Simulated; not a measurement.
Values are calculated unless marked as measured or tabulated.
Cm+, configuration [Rn] 5f7 7s2.

Level of theory: scalar-relativistic Kohn-Sham, PBEsol, spin-unpolarised, spherical densities, finite nucleus; Fermi nuclear charge, rms radius 5.8153 fm; hard spherical wall at 7 bohr (a radial shooting solver on a logarithmic mesh with Libxc functionals).

Energy parts (eV):
| part | energy |
|---|---|
| total | -848767.97 |
| kinetic | 1015515.20 |
| electron-nucleus | -2163659.09 |
| Hartree | 313039.37 |
| exchange-correlation | -13663.44 |

Orbitals (lengths in bohr, moments of r in powers of bohr; r(max) is where P^2 peaks):
| orbital | occ. | eigenvalue (eV) | <1/r> | <r^2> | <r> | r(max) |
|---|---|---|---|---|---|---|
| 1s | 2 | -128669.3 | 132.5 | 0.0002318 | 0.01281 | 0.007513 |
| 2s | 2 | -24469.93 | 31.28 | 0.003443 | 0.05373 | 0.04520 |
| 2p | 6 | -20030.63 | 25.51 | 0.003149 | 0.05065 | 0.03910 |
| 3s | 2 | -6271.548 | 11.49 | 0.02206 | 0.1387 | 0.1283 |
| 3p | 6 | -5051.212 | 9.878 | 0.02405 | 0.1439 | 0.1321 |
| 3d | 10 | -4057.517 | 9.117 | 0.02010 | 0.1312 | 0.1082 |
| 4s | 2 | -1645.470 | 5.029 | 0.1009 | 0.2990 | 0.2850 |
| 4p | 6 | -1247.319 | 4.375 | 0.1190 | 0.3238 | 0.3066 |
| 4d | 10 | -869.5312 | 3.951 | 0.1291 | 0.3352 | 0.3092 |
| 4f | 14 | -477.8302 | 3.613 | 0.1250 | 0.3275 | 0.2662 |
| 5s | 2 | -380.8303 | 2.304 | 0.4203 | 0.6133 | 0.5852 |
| 5p | 6 | -254.8409 | 1.975 | 0.5377 | 0.6923 | 0.6522 |
| 5d | 10 | -128.4361 | 1.652 | 0.7348 | 0.8045 | 0.7313 |
| 5f | 7 | -14.2425 | 1.095 | 1.821 | 1.219 | 0.9176 |
| 6s | 2 | -63.4255 | 0.9855 | 2.015 | 1.343 | 1.232 |
| 6p | 6 | -33.3593 | 0.7734 | 3.146 | 1.672 | 1.481 |
| 6d | 0 | -8.3815 | 0.4730 | 8.116 | 2.664 | 2.153 |
| 6f | 0 | 3.1483 | 0.2794 | 19.39 | 4.258 | 4.371 |
| 7s | 2 | -10.1342 | 0.3723 | 12.15 | 3.324 | 3.059 |
| 7p | 0 | -4.6655 | 0.3126 | 16.66 | 3.921 | 3.865 |

The highest occupied level is 7s at -10.134 eV. The electron density at the nucleus is 9.637e+06 e/bohr^3 (large components only).

Cost: the run behind this needed 0.2 s of wall time on one thread (processor not recorded).
